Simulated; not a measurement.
Pulling on the Sb1–H2 bond in ClH2Sb (SMILES [Cl][SbH2]) (multiplicity 1 held, fragments rigid). Energies count from the point at 1.719 Å.
Geometry at that point (charge 0, multiplicity 1):
```xyz
4

Sb    -0.3356    -0.3430     0.3187
H     -0.0005    -1.7012    -0.6794
H     -1.7192     0.0248    -0.6320
Cl     1.1081     1.1276    -0.8788
```

R- and RO- levels are restricted; in cc, def2 and unpolarised 6-31G sets they are followed outwards from rest. Active spaces are followed from a long bond inwards. Curves can end on different states.

Cores are frozen in the correlated methods. Filled d and f shells under p-block atoms count as core.

Run with Gaussian orbitals.  In def2 rows elements past Kr take small-core potentials, without spin–orbit coupling.

R-PBE/def2-TZVPP gives 93.47 kcal/mol for the energy at R = 5.499 Å.

Task: How do the other levels lie against it? Give each less PBE: R-r2SCAN/def2-TZVPP, R-wB97X-V/def2-TZVPP, R-MP2/def2-TZVPP, R-CCSD(T)/def2-TZVPP, SC-NEVPT2 on CASSCF(2,2)/def2-TZVPP, FIC-MRCISD+Q on CASSCF(2,2)/def2-TZVPP.

Result: R-r2SCAN/def2-TZVPP 8.38; R-wB97X-V/def2-TZVPP 45.85; R-MP2/def2-TZVPP -7.66; R-CCSD(T)/def2-TZVPP -38.78; SC-NEVPT2 on CASSCF(2,2)/def2-TZVPP -30.25; FIC-MRCISD+Q on CASSCF(2,2)/def2-TZVPP -26.36 kcal/mol. 2 of 6 lie above PBE; the widest gap is to R-wB97X-V/def2-TZVPP. With the bond this far stretched, restricted CCSD(T) breaks down and falls below both multireference levels: its value is a failure of the method, not the bond's true energy.

Doubts at one or more of the structures used: a restricted determinant that unrestricted orbitals would lower (R-PBE/def2-TZVPP, R-r2SCAN/def2-TZVPP, R-wB97X-V/def2-TZVPP, R-MP2/def2-TZVPP, R-CCSD(T)/def2-TZVPP); other coupled-cluster roots lie near (R-CCSD(T)/def2-TZVPP); T1 above 0.05 (R-CCSD(T)/def2-TZVPP).
